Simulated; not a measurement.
Molecule: ZnCl, charge 1, multiplicity 1. SMILES: [Cl][Zn+]
Coordinates optimised at B3LYP-D3(BJ)/def2-TZVP:
```xyz
2

Zn     0.0000     0.0000    -0.7498
Cl     0.0000     0.0000     1.3232
```
Charge +1, spin multiplicity 1.

Quantity: vertical triplet-singlet gap (E(triplet) - E(singlet); each state is the SCF solution reached for its spin), in kcal/mol. Correlated levels leave the core frozen; radicals and triplets are spin-unrestricted; no spin-orbit term is included. Frozen are the shells of the preceding noble gas and the d and f shells that filled before the atom's block. Non-relativistic. Basis-set limits of correlation are two-point, X^-3; Hartree-Fock from the larger set.

```csv
level,program,vertical triplet-singlet gap (kcal/mol)
HF/def2-TZVPPD,unnamed code,45.2
HF/def2-QZVPPD,unnamed code,45.4
SVWN5/def2-TZVPD,unnamed code,61.9
PBE/def2-TZVPD,unnamed code,59.5
B3LYP/def2-TZVPD,unnamed code,57.8
PBE0/def2-TZVPD,unnamed code,58.9
BHLYP/def2-TZVPD,unnamed code,56.1
CAM-B3LYP/def2-TZVPD,unnamed code,56.1
wB97X-V/def2-TZVPD,unnamed code,61.3
B2PLYP/def2-TZVPD,unnamed code,60.1
MP2/def2-QZVPPD,unnamed code,64.0
"RI-MP2/CBS(def2-TZVPPD,def2-QZVPPD)",unnamed code,64.4
SCS-MP2/def2-SVPD,unnamed code,65.2
CCSD/def2-SVPD,unnamed code,62.7
"CCSD(T)/CBS(def2-TZVPPD,def2-QZVPPD)",unnamed code,62.2
```
